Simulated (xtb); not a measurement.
Al(H)(OMe)(SMe) (C2H7AlOS), SMILES C[O][AlH][S]C. All values are semi-empirical tight-binding results from xtb (GFN2-xTB unless named), good for trends rather than for accurate numbers. The structure is a stationary point at GFN2-xTB. The structure was generated by enumeration; whether it is a known compound was not checked. The values are those of a single conformer.

For metal compounds this method's bond lengths and energies can be far off.

The orbital gap is 3.64 eV, the zero-point energy is 53.6 kcal/mol and the G − E(el) at 298.15 K (modified RRHO) is 32.1 kcal/mol.
